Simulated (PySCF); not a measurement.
**Telling isomers of C4H9B apart by NMR**

Computed data (PySCF 2.14.0 with density-fitted response routines): PBE0-D3(BJ)/def2-SVP structure, PBE0/pcSseg-1 with gauge-including orbitals, B3LYP/pcJ-1 coupling constants (spin–dipole term left out of most H,H and C,H couplings). Single conformer, equivalent nuclei averaged, non-relativistic Hamiltonian, in vacuum.

Chemical shifts δ = σref − σ; ¹H and ¹³C vs TMS, all at this level. Multiplet labels drop J under 1 Hz and among equivalent protons, and merge close values. Unscaled 3J(H,H) run several per cent high. Vicinal couplings that depend on rotamer populations or ring flexing (ring, CH–CH, X–H and H–F types) are those of the one conformer. Couplings to H on boron are left out. Carbons bonded to boron are broad in practice. Shifts are as computed. Against solution values, carbons near 30 ppm lie about +2 ppm off and those near 130 ppm about +5 ppm. Of 1313 compounds with measured shifts, 239 miss one by over three times the rms of a fit or turn the order of signals round; such compounds aren't used in these exercises.

(1) Tabulate the signals of `CBC1CC1`, `C=C(C)BC` and their relative energies.

(2) What is the quickest way to tell CBC1CC1 from C=C(C)BC?

Results:

(1) 
```json
{"SMILES": "CBC1CC1", "carbon types": "1×CH 2×CH2 1×CH3", "δC": "15.5, 14.6, 10.6", "δH": "6.20 (br, 1H), 1.11 (s, 3H), 1.03 (m, 2H), 0.85 (m, 2H), 0.62 (tt, 1H)", "E rel. (kcal/mol)": "2.3"}
{"SMILES": "C=C(C)BC", "carbon types": "1×C 1×CH2 2×CH3", "δC": "160.3, 157.0, 23.8, 12.5", "δH": "6.74 (br, 1H), 6.67 (dq, 1H), 6.35 (dq, 1H), 2.05 (t, 3H), 1.04 (s, 3H)", "E rel. (kcal/mol)": "0.0"}
```

Energies are electronic energies at PBE0/pcSseg-1 on these geometries, without zero-point or thermal terms, each for the one conformer computed, which needn't be the lowest.

(2) Count the carbon signals: 3 against 4. The first has a three-membered-ring carbon (CH) at 15.5 ppm, the second a fully substituted alkene carbon (C) at 160.3 ppm. In the proton spectra the most deshielded non-exchanging signals are 6.20 (br, 1H) and 6.74 (br, 1H).

Wall-clock times with 14 atoms in the input: PBE0/pcSseg-1 NMR shielding (2 runs), 8 to 12 s each; B3LYP/pcJ-1 indirect spin-spin coupling (2 runs), 22 to 26 s each. They ran on one thread of Arm Neoverse V2. This isn't a like-for-like benchmark. The hosts were shared, so the times are rough.
